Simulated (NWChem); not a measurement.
Species: C3H4O3; SMILES C1OC(C=O)O1

```xyz
10

O     -0.0008    -2.4121    -0.0726
C      0.0011    -1.3054     0.3845
C      0.0005    -0.0442    -0.4712
O     -1.0238     0.8500    -0.0927
C     -0.0004     1.7584     0.2602
O      1.0238     0.8512    -0.0932
H      0.0033    -1.0996     1.4860
H      0.0003    -0.3148    -1.5457
H     -0.0012     2.6769    -0.3591
H     -0.0003     2.0253     1.3345
```
Atoms are numbered in this order, from 1.

Computed with NWChem. Coordinates come from a PBE0/def2-SVP optimisation. Atomic charges in e: unrestrained fits to the electrostatic potential beside Mulliken populations; buried atoms are poorly determined by the fit.

Task: Predict the results for B3LYP/def2-SVP. Quantities: ESP O1; Mulliken O1; ESP C2; Mulliken C2; ESP C3; Mulliken C3; ESP O4; Mulliken O4; ESP C5; Mulliken C5; relative RMS misfit of the potential (%).

Result: 
```
Quantity                                  Value
----------------------------------------  -----
ESP O1                                    -0.42
Mulliken O1                               -0.15
ESP C2                                     0.37
Mulliken C2                                0.19
ESP C3                                     0.68
Mulliken C3                                0.27
ESP O4                                    -0.60
Mulliken O4                               -0.37
ESP C5                                     0.71
Mulliken C5                                0.38
relative RMS misfit of the potential (%)     23
```
